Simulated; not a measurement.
Born–Oppenheimer molecular dynamics of C$_{2}$H$_{5}$AlO (9 atoms, charge 0, multiplicity 1). It starts from a relaxed structure.

These are results of RKS BLYP-D4/cc-pVDZ, not measurements.

```json
{
  "ensemble": "NVT, Nosé–Hoover chain",
  "time step": "0.5 fs",
  "steps asked": "100",
  "set temperature": "400 K",
  "thermostat": "time constant 300 fs, chain length 5",
  "seed": "546994"
}
```

Frames 1 fs apart, positions in Å, forces in eV/Å.

Velocities at 35.0 fs (Å/ps):

```
O 3.16 2.52 -3.07
C 3.54 -0.80 2.18
C -3.89 -5.37 0.53
Al -2.12 -0.05 0.55
H -9.44 10.93 0.52
H 7.50 -16.88 22.52
H -6.90 18.52 -15.60
H 10.26 22.13 -5.43
H 9.36 0.16 -0.20
```

```xyz
9
Properties=species:S:1:pos:R:3:forces:R:3 time_fs=35.0 energy_less_start_eV=0.172 T=212
O -2.080 -0.515 0.519 -2.65 -1.54 -1.23
C -1.130 0.042 0.954 3.40 1.87 1.26
C -0.022 0.695 0.124 0.19 -0.87 1.01
Al 1.060 -0.627 -0.951 -0.17 -0.20 0.79
H -0.926 0.129 2.083 -0.17 -0.13 -0.19
H -0.484 1.235 -0.686 -0.49 0.88 -0.84
H 0.647 1.361 0.730 -0.28 -0.11 -0.26
H 0.797 -2.179 -0.572 0.14 0.19 -0.34
H 2.187 0.002 -1.879 0.04 -0.11 -0.20
9
Properties=species:S:1:pos:R:3:forces:R:3 time_fs=36.0 energy_less_start_eV=0.180 T=204
O -2.078 -0.513 0.516 -2.45 -1.47 -1.13
C -1.125 0.042 0.957 3.01 1.77 1.12
C -0.025 0.689 0.125 0.69 -1.00 1.50
Al 1.058 -0.627 -0.951 -0.01 0.10 0.66
H -0.936 0.139 2.083 -0.13 -0.14 -0.10
H -0.479 1.222 -0.668 -0.87 1.20 -1.44
H 0.639 1.379 0.713 -0.27 -0.23 -0.20
H 0.808 -2.156 -0.578 0.09 -0.10 -0.27
H 2.197 0.001 -1.879 -0.05 -0.13 -0.13
9
Properties=species:S:1:pos:R:3:forces:R:3 time_fs=37.0 energy_less_start_eV=0.154 T=233
O -2.077 -0.512 0.512 -1.93 -1.21 -0.87
C -1.118 0.043 0.961 2.25 1.45 0.80
C -0.029 0.683 0.128 0.82 -0.76 1.34
Al 1.056 -0.627 -0.950 0.15 0.42 0.50
H -0.947 0.148 2.081 -0.06 -0.14 0.02
H -0.483 1.221 -0.664 -0.91 1.10 -1.44
H 0.628 1.394 0.695 -0.20 -0.28 -0.10
H 0.820 -2.135 -0.588 0.02 -0.41 -0.19
H 2.206 0.000 -1.882 -0.14 -0.15 -0.07
9
Properties=species:S:1:pos:R:3:forces:R:3 time_fs=38.0 energy_less_start_eV=0.109 T=282
O -2.077 -0.511 0.507 -1.20 -0.84 -0.51
C -1.109 0.046 0.965 1.22 0.99 0.36
C -0.031 0.676 0.131 0.61 -0.18 0.58
Al 1.054 -0.627 -0.949 0.28 0.71 0.35
H -0.960 0.155 2.080 0.02 -0.14 0.16
H -0.495 1.231 -0.673 -0.60 0.59 -0.86
H 0.616 1.407 0.675 -0.08 -0.26 0.04
H 0.832 -2.117 -0.599 -0.04 -0.70 -0.11
H 2.213 -0.004 -1.885 -0.22 -0.16 -0.01
9
Properties=species:S:1:pos:R:3:forces:R:3 time_fs=39.0 energy_less_start_eV=0.096 T=296
O -2.078 -0.511 0.502 -0.40 -0.43 -0.11
C -1.099 0.049 0.969 0.10 0.46 -0.07
C -0.033 0.668 0.135 0.29 0.50 -0.37
Al 1.052 -0.627 -0.947 0.39 0.91 0.21
H -0.971 0.162 2.081 0.09 -0.12 0.26
H -0.512 1.245 -0.691 -0.17 -0.05 -0.09
H 0.602 1.418 0.656 0.06 -0.19 0.18
H 0.844 -2.106 -0.612 -0.08 -0.92 -0.05
H 2.219 -0.008 -1.888 -0.27 -0.16 0.04
9
Properties=species:S:1:pos:R:3:forces:R:3 time_fs=40.0 energy_less_start_eV=0.130 T=259
O -2.079 -0.512 0.497 0.36 -0.04 0.28
C -1.088 0.053 0.974 -0.99 -0.07 -0.42
C -0.035 0.662 0.138 0.05 1.09 -1.17
Al 1.050 -0.626 -0.946 0.45 0.98 0.12
H -0.982 0.167 2.084 0.16 -0.11 0.29
H -0.532 1.260 -0.709 0.20 -0.59 0.54
H 0.589 1.427 0.638 0.19 -0.11 0.30
H 0.854 -2.103 -0.625 -0.11 -1.01 -0.01
H 2.222 -0.015 -1.891 -0.31 -0.14 0.07
9
Properties=species:S:1:pos:R:3:forces:R:3 time_fs=41.0 energy_less_start_eV=0.186 T=198
O -2.080 -0.512 0.492 1.01 0.30 0.62
C -1.079 0.056 0.978 -1.93 -0.53 -0.62
C -0.037 0.656 0.140 -0.05 1.51 -1.68
Al 1.048 -0.625 -0.945 0.46 0.88 0.07
H -0.992 0.171 2.089 0.21 -0.10 0.23
H -0.549 1.269 -0.723 0.44 -0.94 0.92
H 0.578 1.434 0.623 0.29 -0.06 0.38
H 0.864 -2.110 -0.638 -0.12 -0.95 -0.01
H 2.222 -0.022 -1.893 -0.32 -0.11 0.08
9
Properties=species:S:1:pos:R:3:forces:R:3 time_fs=42.0 energy_less_start_eV=0.227 T=154
O -2.081 -0.512 0.488 1.50 0.56 0.90
C -1.071 0.059 0.982 -2.66 -0.90 -0.68
C -0.039 0.651 0.141 0.00 1.78 -1.89
Al 1.047 -0.624 -0.943 0.45 0.62 0.07
H -0.999 0.174 2.097 0.25 -0.09 0.10
H -0.562 1.269 -0.727 0.55 -1.08 1.06
H 0.570 1.441 0.612 0.33 -0.06 0.40
H 0.873 -2.126 -0.651 -0.11 -0.74 -0.03
H 2.219 -0.031 -1.894 -0.30 -0.07 0.07
9
Properties=species:S:1:pos:R:3:forces:R:3 time_fs=43.0 energy_less_start_eV=0.235 T=144
O -2.080 -0.512 0.484 1.82 0.73 1.10
C -1.065 0.062 0.985 -3.14 -1.17 -0.65
C -0.041 0.647 0.141 0.16 1.91 -1.81
Al 1.045 -0.622 -0.942 0.40 0.25 0.10
H -1.004 0.176 2.106 0.27 -0.10 -0.07
H -0.571 1.258 -0.722 0.52 -1.04 0.97
H 0.565 1.448 0.605 0.32 -0.12 0.38
H 0.880 -2.150 -0.664 -0.10 -0.44 -0.06
H 2.213 -0.040 -1.895 -0.25 -0.02 0.04
9
Properties=species:S:1:pos:R:3:forces:R:3 time_fs=44.0 energy_less_start_eV=0.217 T=164
O -2.079 -0.511 0.481 1.97 0.81 1.22
C -1.062 0.064 0.987 -3.36 -1.32 -0.58
C -0.043 0.646 0.139 0.41 1.85 -1.44
Al 1.044 -0.620 -0.941 0.35 -0.16 0.15
H -1.007 0.178 2.114 0.27 -0.11 -0.23
H -0.574 1.238 -0.707 0.37 -0.82 0.66
H 0.562 1.453 0.601 0.27 -0.21 0.32
H 0.887 -2.177 -0.678 -0.08 -0.10 -0.08
H 2.205 -0.050 -1.895 -0.19 0.04 -0.01
9
Properties=species:S:1:pos:R:3:forces:R:3 time_fs=45.0 energy_less_start_eV=0.193 T=189
O -2.076 -0.510 0.478 1.94 0.81 1.27
C -1.062 0.064 0.989 -3.31 -1.34 -0.53
C -0.044 0.645 0.136 0.74 1.58 -0.78
Al 1.043 -0.619 -0.939 0.29 -0.55 0.21
H -1.006 0.178 2.120 0.26 -0.11 -0.34
H -0.574 1.210 -0.687 0.06 -0.40 0.09
H 0.563 1.456 0.600 0.21 -0.29 0.24
H 0.892 -2.205 -0.693 -0.07 0.21 -0.10
H 2.195 -0.059 -1.896 -0.11 0.10 -0.06
9
Properties=species:S:1:pos:R:3:forces:R:3 time_fs=46.0 energy_less_start_eV=0.189 T=194
O -2.072 -0.509 0.476 1.74 0.72 1.23
C -1.064 0.064 0.991 -2.99 -1.25 -0.50
C -0.045 0.646 0.133 1.13 1.09 0.11
Al 1.042 -0.617 -0.937 0.23 -0.89 0.25
H -1.004 0.177 2.123 0.22 -0.12 -0.36
H -0.573 1.179 -0.665 -0.37 0.16 -0.66
H 0.565 1.457 0.602 0.14 -0.35 0.16
H 0.898 -2.231 -0.709 -0.06 0.48 -0.11
H 2.184 -0.067 -1.897 -0.03 0.15 -0.12
```

Of the whole run (50 fs, mean temperature of the second half 209 K): The conserved energy stayed within 0.24 meV per atom of its start (net change 0.044 meV per atom), so the integration is sound. The mean temperature of the second half is 48 % below the set value. A run of 0.05 ps of so small a system gives no equilibrium averages.

Time of the run: 2.8 min on 1 thread of Arm Neoverse V1 (shared host), peak memory 0.11 GiB.
